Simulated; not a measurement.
Q: Charge is removed step by step from the 3p down level of the vanadium ion V+, starting from [Ne] 3s2 3p(up 3, down 3) 3d4. Level of theory: scalar-relativistic Kohn-Sham, SCAN, spin-polarised, spherical densities, finite nucleus; open shells are filled with parallel spins first; meta-GGA in the generalised Kohn-Sham scheme; Fermi nuclear charge, rms radius 3.6002 fm (a radial shooting solver on a logarithmic mesh with Libxc functionals). At the starting occupation the eigenvalue is -45.378 eV. Estimate the energy to remove one whole electron from this level, the eigenvalue at the end, and how far E(n) bends from a straight line.

A: Delta-SCF 51.581 eV; final eigenvalue -58.346 eV; the deviation from the straight line is -1.627 eV at 0.5 electron removed, the largest on the grid computed. Slater's transition state (half an electron removed) gives 51.426 eV. Integrating minus the eigenvalue over the occupation (Janak's theorem) gives 51.570 eV. In this scalar-relativistic scheme the density is built from large components alone, so the theorem holds only approximately. The mean slope of the eigenvalue, de/dn, is 13.0 eV per electron.

Cost: 5 timed runs behind this needed 0.15 to 0.17 s of wall time each (median 0.16 s), on one thread (processor not recorded).
